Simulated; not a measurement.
Values are calculated unless marked as measured or tabulated.
Valence configurations of neutral hassium (all share [Rn]). Code: a radial shooting solver on a logarithmic mesh with Libxc functionals. Model: scalar-relativistic Kohn-Sham, LDA (Slater exchange, Perdew-Wang correlation), spin-unpolarised, spherical densities, finite nucleus; Fermi nuclear charge, rms radius 5.97 fm (estimated from 0.836 A^(1/3) + 0.57 fm). Energies are relative to 5f14 6d6 7s2; eigenvalues in eV.

valence,E (eV),e(5f),e(6d),e(7p),e(7s)
5f14 6d6 7s2,0.000,-43.082,-5.386,-,-7.916
5f12 6d8 7s2,85.436,-54.680,-7.064,-,-8.295
5f14 6d5.5 7s2 7p0.5,2.284,-44.964,-6.811,-1.838,-8.978
5f13 6d6 7s2 7p1,46.169,-52.787,-9.216,-2.373,-10.272
5f13.5 6d6.5 7s2,19.502,-45.961,-5.806,-,-8.021
5f14 6d6 7p2,14.497,-47.196,-8.945,-2.989,-
5f14 6d6 7s1 7p1,6.967,-45.262,-7.300,-2.235,-9.491
5f13 6d7 7s2,40.238,-48.854,-6.226,-,-8.119
5f14 6d6 7s1.5 7p0.5,3.413,-44.214,-6.387,-1.782,-8.749
5f14 6d8,5.703,-40.577,-4.007,-,-

NIST lists [Rn] 5f14 6d6 7s2 as the ground configuration; this level of theory agrees among the configurations tried. The energies are those of spherical spin-averaged densities, not of single terms.

Time and hardware: 10 timed runs behind this took 0.14 to 0.16 s of wall time each (median 0.15 s), on one thread (processor not recorded).
